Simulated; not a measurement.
An input meant for (NaF)2 ring (Na₂F₂) (charge 0, singlet).

```yaml
crystal:
  periodic: [false, false, false]
  atoms:
    - {symbol: Na, position_ang: [-0.018015, -1.332127, 0.508151]}
    - {symbol: F, position_ang: [-1.128374, 0.382380, 0.962398]}
    - {symbol: Na, position_ang: [0.018146, 1.332178, -0.508022]}
    - {symbol: F, position_ang: [1.128242, -0.382431, -0.962538]}
basis:
  gaussian: {orbitals: def2-mTZVPP}
magnetization: {spin_polarized: true, initial_magnetization: 8}
hamiltonian: {xc: {name: r2SCAN0}, dispersion: d3bj}
scf: {omitted_lower_state_checks: [starts]}
output: {forces: true}
```

```sh
$ dft run in.yaml --threads 4 --pin off --events-out ev --progress --plain --max-ram 3916MiB
```

Output, abridged:

```
Warning: the engine holds no damping parameters fitted to this dispersion correction and functional, so the run takes those fitted to r2scan0 beside the three-body term, which d3bj leaves out (hamiltonian.dispersion, under Limitations)
Functional definition: r2SCAN0
  name "r2SCAN0"
  cite "Bursch, Neugebauer, Ehlert & Grimme, J. Chem. Phys. 156, 134105 (2022) doi:10.1063/5.0086040"
  cite "Furness, Kaplan, Ning, Perdew & Sun, J. Phys. Chem. Lett. 11, 8208 (2020) doi:10.1021/acs.jpclett.0c02405"
  cite "Furness, Kaplan, Ning, Perdew & Sun, J. Phys. Chem. Lett. 11, 9248 (2020) doi:10.1021/acs.jpclett.0c03077"
  parent r2scan
  parameter a = 0.25
  parameter k0 = 0.174
  parameter k1 = 0.065
  parameter a1 = 4.9479
  exchange = (1 - a)*r2scan_x(k0 = k0, k1 = k1, a1 = a1) + a*exact_x
  correlation = r2scan_c
these checks for a lower state are left out or cut short: starts
738 factors; integrals over basis functions are off by at most 4.0e-4 eV
mean field evaluation 1: about -14215.1003 eV, gradient 3.8e1 eV
mean field evaluation 2: about -14219.8254 eV, gradient 2.6e1 eV
mean field evaluation 4: about -14221.4816 eV, gradient 4.6e-1 eV
mean field evaluation 8: about -14221.9503 eV, gradient 9.9e-1 eV
mean field evaluation 16: about -14223.8413 eV, gradient 7.5e0 eV
mean field evaluation 32: about -14225.0601 eV, gradient 7.1e-5 eV
mean field -14225.06012912 eV, -522.7613176532 hartree, gradient 1.0e-7 eV, S^2 20.006592; 0 other end points of the search recorded, 0 dependent functions left out
the calculation of the forces begins
reference -14225.06015562 eV, -522.7613186268 hartree; 24, 16 occupied and 52, 60 virtual orbitals, 738 factors
Total energy: -14225.07586864 eV, -522.7618960697 hartree
Atom 0 at    -0.018015    -1.332127     0.508151 Å, force    -0.049178    -3.648589     1.391990 eV/Å
Atom 1 at    -1.128374     0.382380     0.962398 Å, force    -3.293424     1.115953     2.808703 eV/Å
Atom 2 at     0.018146     1.332178    -0.508022 Å, force     0.049873     3.648850    -1.391280 eV/Å
Atom 3 at     1.128242    -0.382431    -0.962538 Å, force     3.292730    -1.116214    -2.809413 eV/Å
Dipole moment:    -0.000092    -0.000035    -0.000095 e Å
Checks for a lower state left out: starts
```

(1) What is wrong with this run?

## Answers

(1) The spin is set far too high (8 unpaired electrons typed, 0 in the singlet as meant). The calculation finished and met its thresholds. The result belongs to that input, not to the species as meant.

Cost: the calculation behind this (4 atoms in its input) took 19 s (wall time) on 4 threads of Arm Neoverse V2. The host was shared with other jobs. The program was a development build.
